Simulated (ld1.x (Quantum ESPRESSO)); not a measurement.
# LDA (PZ) TM dataset for Cu, fully relativistic all-electron reference.

```
Element                 : copper (Cu)
Generator               : ld1.x (Quantum ESPRESSO) 7.5
Type                    : norm-conserving Troullier–Martins (Kleinman–Bylander form)
Functional              : LDA (PZ)
Relativity              : fully relativistic
Frozen core             : [Ar]
Valence charge          : 11
Reference configuration : 3d10 4s1 4p0
Partial waves           : 4s (bound): rc 1.75 bohr; 4p (bound, empty): rc 2.20 bohr; 3d (bound): rc 1.20 bohr
Local potential         : the d channel
Core correction         : a·sin(br)/r model core inside 0.85 bohr
```

Open shells are filled in proportion to 2j + 1 (rel_dist='average').

All-electron outer shells of the reference configuration (LDA (PZ), scalar-relativistic, ld1.x):

```tsv
shell	level (eV)	outermost node (bohr)	outermost maximum (bohr)
3s	-114.15	0.29	0.61
3p	-72.03	0.26	0.62
3d	-5.32	–	0.60
4s	-4.87	0.89	2.24
4p	-0.79	0.98	3.52
```

(1) Is a potential produced?

## Answers

(1) No. ld1.x (Quantum ESPRESSO) 7.5 stopped with "run_pseudo: Errors in PS-KS equation": the pseudo-atom solver did not find the valence states with the expected number of nodes, which is the usual sign of a ghost state. Before that it printed "Warning: n=1, l=0 expected 0 nodes, found 1".

Run time: the calculation behind this lasted 1.4 s of wall time on one thread (processor not recorded).
